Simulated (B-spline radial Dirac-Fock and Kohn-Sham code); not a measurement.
## X-ray scattering factor of Ru⁶⁺

System: ruthenium as Ru⁶⁺ in the configuration [Kr] 4d2, inside a Watson sphere of charge -6 and radius 3 Å (a model of the Madelung potential; inside it an electron's potential energy is raised by 28.8 eV).

The computed values come from a radial atomic solver: relativistic Hartree-Fock (Dirac-Fock) wave functions, averaged over the configuration. f₀ is the Fourier transform of the spherical electron density, S the Waller-Hartree incoherent function, and s = sin θ/λ. The electron scattering factor follows from the Mott-Bethe formula f_e = 0.023934 Å⁻¹·(Z − f₀)/s².

```
s (Å⁻¹)      f₀       S  f_e (Å)
      0  38.000   0.000        –
   0.05  37.689   0.316   60.418
    0.1  36.792   1.200   17.252
   0.15  35.407   2.485    9.141
    0.2  33.673   3.978    6.179
   0.25  31.743   5.523    4.694
    0.3  29.757   7.029    3.788
   0.35  27.826   8.461    3.160
    0.4  26.026   9.815    2.689
   0.45  24.393  11.094    2.317
    0.5  22.940  12.299    2.016
    0.6  20.512  14.469    1.562
    0.7  18.556  16.315    1.243
    0.8  16.878  17.888    1.014
    0.9  15.351  19.272    0.847
      1  13.923  20.532    0.720
    1.1  12.591  21.699    0.621
    1.2  11.369  22.786    0.542
    1.4   9.323  24.732    0.423
    1.6   7.828  26.392    0.338
    1.8   6.799  27.795    0.275
      2   6.101  28.977    0.227
    2.5   5.046  31.212    0.149
      3   4.249  32.777    0.106
    3.5   3.498  33.916    0.079
      4   2.840  34.744    0.062
      5   1.933  35.782    0.040
      6   1.468  36.374    0.028
```

f₀ starts at the number of electrons, 38, and has fallen to half at s ≈ 0.68 Å⁻¹. The sum of ⟨r²⟩ over the electrons is 17.04 bohr². For an ion f_e diverges as s goes to zero, because of the net charge.
